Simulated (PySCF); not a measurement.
**Static response to an electric field**

Compound: [(Me)3Ti]2S, C6H18STi2 (singlet state).
Cartesian coordinates in Å at the PBE0-D3(BJ)/def2-SVP level; atoms count from 1:
```xyz
27
C6H18STi2 angstrom
Ti     1.224   -1.324   -0.026
C      1.911   -3.171   -0.563
C      1.526   -0.133   -1.669
C      2.414   -0.635    1.493
S     -0.978   -1.486    0.536
Ti    -1.648    0.676    0.287
C     -2.066    1.149   -1.662
C     -0.286    2.034    0.999
C     -3.378    0.979    1.328
H      1.777   -3.888    0.264
H      1.354   -3.522   -1.448
H      2.984   -3.086   -0.811
H      2.606   -0.183   -1.899
H      0.956   -0.546   -2.518
H      1.243    0.921   -1.515
H      2.971   -1.492    1.911
H      3.134    0.101    1.093
H      1.814   -0.167    2.291
H     -2.446    2.185   -1.706
H     -2.840    0.458   -2.039
H     -1.165    1.061   -2.291
H     -0.415    2.086    2.094
H      0.768    1.804    0.774
H     -0.543    3.015    0.559
H     -3.241    0.695    2.385
H     -3.640    2.050    1.264
H     -4.189    0.375    0.888
```

Level: wB97X-D/def2-SVPD (PySCF), static field, nuclei fixed, core orbitals frozen in the response. The polarisability tensor in these axes (au):

```
x   199.90 -24.79  -3.07
y   -24.79 181.59   3.82
z    -3.07   3.82 167.06
```

Problem. Give the principal values, the mean and the anisotropy Δα = √{½[(α1 − α2)² + (α2 − α3)² + (α1 − α3)²]}.

Solution. Principal values 163.68, 167.26 and 217.60 au; mean 182.85 au = 27.10 Å³ = 30.15 × 10⁻⁴⁰ C²·m²/J; Δα = 52.22 au (29 % of the mean).

Problem. What is the dipole moment, and where does it point?

Solution. (0.80, 1.13, -0.38) D, 1.44 D in size, pointing from the negative to the positive side. Measured along this direction, the outermost atoms are H27 and H10 at the negative end and H24 and H15 at the positive end.

Problem. What depolarisation ratio follows for Rayleigh scattering of linearly polarised light, taking the static tensor?

Solution. ρ = 3Δα²/(45ᾱ² + 4Δα²) = 8182.2/(1504525 + 10909.6) = 0.0054.

Problem. Sum over states: ᾱ = Σ f/ω², ω in Eh. What share falls to these 15 lowest TDDFT singlets (eV, f)? 3.67, 0.0002; 3.68, 0.0001; 3.79, 0.0000; 3.80, 0.0000; 3.80, 0.0003; 3.82, 0.0001; 3.98, 0.0004; 4.00, 0.0008; 4.01, 0.0012; 4.18, 0.0001; 4.19, 0.0017; 4.26, 0.0002; 4.28, 0.0003; 4.34, 0.0004; 4.39, 0.0302.

Solution. They add up to 1.43 au, 0.8 % of the 182.85 au; the largest single term is 1.16 au, from the state at 4.39 eV. Terms in order: 0.01, 0.01, 0.00, 0.00, 0.01, 0.01, 0.02, 0.04, 0.05, 0.01, 0.07, 0.01, 0.01, 0.02, 1.16 au. Higher excitations give the rest. The strengths listed sum to 0.036.

Problem. Along which axes do the principal values lie, and how far do the nuclei extend along each?

Solution. Largest value along (0.82, -0.57, -0.09), where the nuclei span 8.53 Å; middle along (0.31, 0.30, 0.90), 5.17 Å; least along (0.49, 0.76, -0.42), 4.17 Å. The response follows the extents in order.

Isolated species at its PBE0-D3(BJ)/def2-SVP geometry, gas phase.

These values come from a run that also computed excited states. Hardware: Intel Xeon Platinum 8559C, 2 threads, shared host. Cost: 2.8 min wall, 6.1 min CPU (grids of density and orbitals included), 3.0 GiB resident at most.

Note: wB97X-D ran without an empirical dispersion term, which enters the total energy and its gradient alone.
